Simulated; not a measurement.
**Which is lower?**

The two ends of one reaction step of C₂H₈OSi, singlet (PBE0-D4/def2-TZVP).

A:

| atom | x (Å) | y (Å) | z (Å) |
| --- | --- | --- | --- |
| Si1 | -0.6347 | -0.8161 | -1.0881 |
| C2 | 1.3599 | 1.4119 | 0.2164 |
| O3 | 0.4372 | -1.5559 | -1.8679 |
| H4 | 1.6874 | 0.6133 | -0.4521 |
| H5 | -1.4204 | 0.3015 | -1.6793 |
| C6 | -1.2002 | -1.1986 | 0.6294 |
| H7 | 0.3820 | 1.7919 | -0.0875 |
| H8 | 1.3107 | 1.0413 | 1.2399 |
| H9 | 2.0774 | 2.2301 | 0.1608 |
| H10 | -1.2498 | -0.2840 | 1.2264 |
| H11 | -0.5379 | -1.9186 | 1.1102 |
| H12 | -2.2116 | -1.6168 | 0.5919 |

B:

```xyz
12
angstrom
Si -0.0978 -0.0683 -0.5269
C 0.8191 1.3361 0.2920
O 0.9479 -1.1818 -1.1654
H 1.5173 -0.8964 -1.8801
H -0.9474 0.5042 -1.6159
C -1.1515 -1.0021 0.6853
H 0.1162 2.0604 0.7137
H 1.4554 0.9694 1.1018
H 1.4530 1.8699 -0.4212
H -1.8914 -0.3426 1.1462
H -0.5368 -1.4319 1.4803
H -1.6838 -1.8171 0.1900
```

Program: an electronic-structure code. Basis: def2-TZVPP. Cores are frozen in the correlated methods. B3LYP uses VWN-RPA correlation.

Task: Which structure is lower at CCSD(T), and by how much? (An estimate is asked for; the value comes from the calculation.)

Result: By the calculation: B, by 1.736 eV (electronic energy, against the other). By their contacts, A is a complex of CH₄OSi ([CH3][SiH][O]) + CH₄ and B is C₂H₈OSi (C[SiH](C)O).

All methods give the same order:

```csv
method,E(B) − E(A) (eV)
SPW92,-1.867
PBE-D4,-1.583
BLYP-D4,-1.387
r2SCAN-D4,-1.730
B97M-V,-1.682
PBE0-D4,-1.832
B3LYP-D4,-1.615
r2SCAN0-D4,-1.905
BHLYP-D4,-1.863
CAM-B3LYP-D4,-1.747
wB97X-V,-1.816
wB97M-V,-1.771
B2PLYP,-1.623
PBE-QIDH,-1.901
RPA on PBE,-1.615
HF,-1.946
MP2,-1.707
CCSD,-1.805
CCSD(T),-1.736
```

The T1 diagnostic stays at or below 0.016.

Labels in which every atom is bracketed show which atoms are joined, not bond orders.

For scale, one of the runs: CCSD(T)/def2-TZVPP, 247 basis functions, launched by `dft run in.yaml --threads 4 --pin off --events-out ev --progress --plain --max-ram 9574MiB`. The run took 110 s on 4 CPU threads of an Arm Neoverse V1 (shared host), with 5.1 GiB of host memory at its peak.
